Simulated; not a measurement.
`O=C=[N][GeH3]` → `O=C=[N][GeH2]`• + H•  (homolysis of the Ge–H bond)

Program: an electronic-structure code. Geometries: PBE0-D4/def2-TZVP. ΔE: electronic, gas phase. CCSD(T)/CBS is the MP2 limit (def2-TZVPP, def2-QZVPP) plus CCSD(T) − MP2 in def2-TZVPP, frozen cores. This one scheme is used for every species, atoms too. Functionals use def2-TZVPP. Open shells (•) are unrestricted, without spin–orbit coupling. Bonds to Ge are less sure, by a few kJ/mol each and by 10 to 20 or more in all where they break to atoms, as the def2 sets lack core-valence functions. Scalar relativity is left out up to krypton.

```tsv
level	ΔE (kJ/mol)
PBE-D4	348.4
revPBE-D4	344.2
r2SCAN-D4	356.1
PBE-QIDH	364.6
CAM-B3LYP	368.0
MP2/def2-SVP	350.6
CCSD(T)/def2-SVP	360.7
MP2/def2-TZVPP	363.9
```

What does CCSD(T)/CBS give? (Best estimate.)

Computed: +380.6 kJ/mol. The listed levels differ from it by -32.2, -36.4, -24.5, -16.0, -12.6, -30.0, -19.9, -16.7 kJ/mol.

Largest T1 diagnostic among the species: 0.016.

From BLYP to BHLYP (50 % exact exchange), in def2-TZVPP and without D4, ΔE moves by +16.2 kJ/mol. At CCSD(T), def2-SVP lies −19.9 kJ/mol from the extrapolated value and def2-TZVPP −7.2 kJ/mol: correlation converges slowly with the basis, and small sets miss more of it in the bonded molecule than in its fragments. In def2-TZVPP, CCSD(T) changes the Hartree–Fock value by +82.2 kJ/mol (the triples alone add +0.4 kJ/mol) and MP2 changes it by +72.7 kJ/mol; breaking electron pairs costs correlation energy, which Hartree–Fock lacks.

CCSD(T)/CBS has its own doubt, a few kJ/mol and more with outer-core shells, so smaller differences from it don't rank the levels.

Wall times of runs on species here (6 to 7 atoms): revPBE-D4/def2-TZVPP single point (2 runs), 1.4 to 1.8 s each on 2 to 4 threads; r2SCAN-D4/def2-TZVPP single point (2 runs), 3 to 4.2 s each on 2 to 4 threads; MP2/def2-QZVPP single point, 23 s on 4 threads; PBE0-D4/def2-TZVP vibrational analysis (2 runs), 65 to 85 s each on 2 to 4 threads. They ran on AMD EPYC 7R13 or Arm Neoverse V1. The hosts were shared, and the program was a development build.
